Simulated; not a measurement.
Reactions of C$_{3}$H$_{5}$AlF$_{2}$, SMILES `C=C[CH2][Al]([F])[F]`.

Calculated with an electronic-structure code (gas phase, PBE0-D4/def2-TZVP geometries, no zero-point term in ΔE). CCSD(T)/CBS adds triple-zeta CCSD(T) − MP2 to the extrapolated MP2 energy (def2 sets, frozen cores). This one scheme is used for every species. Functionals use def2-TZVPP. Elements past krypton have def2 core potentials. For Br, Se, Sn outer-core shells are correlated without core-valence functions, which leaves a few kJ/mol of doubt a bond. Scalar relativity is left out up to krypton. Each species was taken in one conformer, which may not be the lowest. Close contacts that the SMILES don't draw, and that count in the energies: H···Al 1.92 Å in `B[S][Al]([F])[F]`.

| reaction | ωB97M-V (kJ/mol) | CCSD/CBS(def2) (kJ/mol) | B2PLYP (kJ/mol) | r2SCAN-D4 (kJ/mol) |
| --- | --- | --- | --- | --- |
| `C=C[CH2][Al]([F])[F]` + HBr → `[F][Al]([F])[Br]` + `C=CC` | -145 | -157 | -154 | -143 |
| `C=C[CH2][Al]([F])[F]` + `O[Si](F)(F)F` → `C=CO[Si](F)(F)F` + `[CH3][Al]([F])[F]` | 28 | 30 | 24 | 32 |
| `C=C[CH2][Al]([F])[F]` + `[SiH3]S` → `C=CCS[SiH3]` + `[F][AlH][F]` | 50 | 45 | 47 | 58 |
| `C=C[CH2][Al]([F])[F]` + `[Br][SnH3]` → `C=[CH][SnH2][Br]` + `[CH3][Al]([F])[F]` | -25 | -36 | -31 | -17 |
| `C=C[CH2][Al]([F])[F]` + `CCO` → `CC[O][Al]([F])[F]` + `C=CC` | -122 | -133 | -134 | -119 |
| `C=C[CH2][Al]([F])[F]` + CH₃OH → `C[O][Al]([F])[F]` + `C=CC` | -121 | -132 | -135 | -118 |
| `C=C[CH2][Al]([F])[F]` + H₂Se → `[F][Al]([F])[SeH]` + `C=CC` | -109 | -121 | -119 | -108 |
| `C=C[CH2][Al]([F])[F]` + `BS` → `B[S][Al]([F])[F]` + `C=CC` | -98 | -107 | -101 | -102 |
| `C=C[CH2][Al]([F])[F]` + H–F → `C=CCF` + `[F][AlH][F]` | 80 | 84 | 74 | 88 |

Give the CCSD(T)/CBS values in the same order. (Best estimate.)

The calculation gave: -152, 32, 44, -36, -128, -127, -117, -108, 89 kJ/mol.

Largest T1 diagnostic: 0.015, for `B[S][Al]([F])[F]`.

Wall-clock times of runs on species here (2 to 13 atoms): PBE0-D4/def2-TZVPP single point (22 runs), 0.15 to 6.5 s each on 2 to 4 threads; B97M-V/def2-TZVPP single point (21 runs), 0.45 to 32 s each on 2 to 4 threads; CCSD(T)/def2-TZVPP single point (22 runs), 0.25 s to 3.5 min each on 2 to 4 threads, plus one NVIDIA H100 GPU for 2 of the runs; PBE0-D4/def2-TZVP vibrational analysis (21 runs), 1.2 s to 3.4 min each on 2 to 4 threads. They ran on various AMD EPYC, Arm Neoverse and Intel Xeon processors (where recorded). Some hosts and some GPUs were shared, and the program was a development build.
